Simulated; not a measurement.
Spin states of ScS, started linear. Each multiplicity (2, 4) was relaxed separately from this start (or a copy with other small noise):

```xyz
2

Sc     0.0543    -0.0180    -1.2373
S     -0.0543     0.0180     1.2373
```

Charge 0. Energies are electronic, without zero-point terms. Only these multiplicities were tried. The multiplicity alone is fixed; the spatial state is the one that the search reached.

Which multiplicity is lowest with r2SCAN/def2-TZVP (unrestricted), and by how much?

Doublet < quartet. The doublet lies lowest; the quartet follows 42.7 kcal/mol above it.

```
state    ΔE (kcal/mol)  <S²>  point group     bonding  Hessian
-------  -------------  ----  -----------  ----------  -------
doublet            0.0  0.76          C∞v  same bonds  minimum
quartet           42.7  3.76          C∞v  same bonds  minimum
```

- doublet: Distances (Å): Sc1–S2 2.129.
- quartet: Distances (Å): Sc1–S2 2.419.
